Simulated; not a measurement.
**Abstraction of Cl: GeH(CH3)Cl2 + InH2 → GeH(CH3)Cl + InH2Cl**

Species: GeH(CH3)Cl2, singlet; InH2 `[InH2]`, doublet; GeH(CH3)Cl, doublet; InH2Cl `[Cl][InH2]`, singlet. A radical takes Cl: the energy is the difference in strength between the Ge–Cl bond broken and the In–Cl bond made.

Shapes, held fixed at every level: PBE0-D4/def2-TZVP. Programs: an electronic-structure code. The zero-point and thermal change to 298 K, harmonic and unscaled (PBE0-D4/def2-TZVP), is +1.5 kJ/mol.

Task: Estimate ΔH(298 K) of this reaction.

Result: The highest level, CCSD(T)/def2-TZVPP, gives ΔH(298 K) = +8.5 kJ/mol; the levels span +2.7 to +11.6. The column of differences is taken from that level and isn't an error. No measured value is set beside it here. Open shells run unrestricted. For atoms past krypton def2 sets carry core potentials with scalar relativity. Relativity is left out for Ge. Outer-core shells of Ge, In are correlated, in sets that cover them unevenly.

```tsv
level	kind	ΔH(298 K) (kJ/mol)	less CCSD(T)/def2-TZVPP
MP2/def2-SVP	perturbation theory	+11.6	+3.1
MP2/def2-TZVPP	perturbation theory	+9.1	+0.6
SPW92/def2-TZVPP	LDA	+4.6	-3.9
PBE0-D4/def2-TZVPP	global hybrid	+4.8	-3.7
B2PLYP/def2-TZVPP	double hybrid	+2.7	-5.8
CCSD(T)/def2-SVP	coupled cluster or CI	+10.3	+1.8
CCSD/def2-TZVPP	coupled cluster or CI	+8.1	-0.4
CCSD(T)/def2-TZVPP	coupled cluster or CI	+8.5	0.0
```

Timing: 24 timed runs behind this (inputs of 3 to 8 atoms) took 0.4 s to 2.4 min of wall time each (median 1.8 s), on 2 to 4 threads of AMD EPYC 9R45 or Arm Neoverse V1 (where recorded). Some hosts were shared with other jobs. The program was a development build.
